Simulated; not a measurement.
Values are calculated unless marked as measured or tabulated.
Ionisation ladder of protactinium, from Pa88+ to Pa90+. Each ion is in the ground configuration listed by NIST, and IE = E(next ion) - E(this ion), with E = 0 for the bare nucleus. Level of theory: scalar-relativistic Kohn-Sham, r2SCAN, spin-polarised, spherical densities, finite nucleus; open shells are filled with parallel spins first (spin-orbit coupling, left out, can overturn this in heavy ions); meta-GGA in the generalised Kohn-Sham scheme; Fermi nuclear charge, rms radius 5.6995 fm (a radial shooting solver on a logarithmic mesh with Libxc functionals).

species  configuration  E (hartree)  IE, Delta-SCF (eV)  -e(HOMO) (eV)   HOMO  <r> HOMO (bohr)  IE, NIST (eV)    kind  error (eV)
Pa88+         [He] 2s1  -10574.1460               32053          31908  2s up           0.0561          31972  theory       +80.9
Pa89+             [He]   -9396.2367              126895         126276     1s           0.0138         126305  theory      +590.1
Pa90+              1s1   -4732.9361              128790         128165  1s up           0.0137         128507  theory      +282.8

Reference values: NIST Atomic Spectra Database (exp. = measured, semi-emp. = semi-empirical, theory = theoretical value adopted there). Errors are taken from the NIST values before rounding. The ionisation energy per charge of the ion left behind rises most, in proportion, at Pa89+ ([He]), from 360.14 to 1409.9 eV.

Time and hardware: 3 timed runs behind this took 0.03 to 0.05 s of wall time each, on one thread (processor not recorded).
